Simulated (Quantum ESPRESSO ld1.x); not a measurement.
Results of a calculation; reference values are marked as such.
Cm+, 95 electrons, occupied as [Rn] 5f7 7s2. Level of theory: Dirac Kohn-Sham, PBE, spin-unpolarised, spherical densities, point nucleus; open shells are shared between the two j in proportion to 2j + 1 (ld1.x of Quantum ESPRESSO 7.5). Some entries of the table are withheld. Estimate them.

| orbital | occ. | eigenvalue (eV) | r(max) (bohr) | <r> (bohr) |
|---|---|---|---|---|
| 1s1/2 | 2 | -128651 | (1) | 0.01278 |
| 2s1/2 | 2 | -24429.9 | 0.045 | 0.05281 |
| 2p1/2 | 2 | -23578.6 | 0.033 | 0.04253 |
| 2p3/2 | 4 | -18833.9 | 0.042 | 0.05334 |
| 3s1/2 | 2 | -6258.69 | 0.128 | 0.1378 |
| 3p1/2 | 2 | -5873.69 | 0.119 | 0.1292 |
| 3p3/2 | 4 | -4768.05 | 0.137 | 0.1486 |
| 3d3/2 | 4 | -4172.89 | (2) | 0.1278 |
| 3d5/2 | 6 | -3954.44 | (3) | 0.1334 |
| 4s1/2 | 2 | -1642.50 | 0.286 | 0.2984 |
| 4p1/2 | 2 | -1467.24 | 0.281 | (4) |
| 4p3/2 | 4 | -1172.79 | 0.317 | (5) |
| 4d3/2 | 4 | -898.292 | 0.305 | 0.3287 |
| 4d5/2 | 6 | -845.018 | 0.315 | 0.3397 |
| 4f5/2 | 6 | -483.611 | 0.264 | 0.3250 |
| 4f7/2 | 8 | -469.227 | 0.268 | 0.3303 |
| 5s1/2 | 2 | -380.095 | 0.587 | (6) |
| 5p1/2 | 2 | -309.981 | 0.602 | 0.6352 |
| 5p3/2 | 4 | -236.686 | 0.673 | 0.7149 |
| 5d3/2 | 4 | -134.702 | 0.717 | 0.7897 |
| 5d5/2 | 6 | -123.768 | 0.741 | 0.8173 |
| 6s1/2 | 2 | -63.5352 | 1.24 | 1.345 |
| 6p1/2 | 2 | -42.7815 | (7) | 1.497 |
| 6p3/2 | 4 | -30.7892 | (8) | 1.743 |
| 5f5/2 | 3 | -15.1615 | 0.912 | 1.203 |
| 5f7/2 | 4 | -13.7568 | 0.926 | 1.241 |
| 7s1/2 | 2 | -10.5081 | 3.08 | 3.479 |

Answer. 
(1) 1s1/2 r(max) (bohr): 0.0075
(2) 3d3/2 r(max) (bohr): 0.106
(3) 3d5/2 r(max) (bohr): 0.110
(4) 4p1/2 <r> (bohr): 0.2961
(5) 4p3/2 <r> (bohr): 0.3337
(6) 5s1/2 <r> (bohr): 0.6136
(7) 6p1/2 r(max) (bohr): 1.34
(8) 6p3/2 r(max) (bohr): 1.53

Time and hardware: the calculation behind this needed 1.1 s of wall time on one thread (processor not recorded).
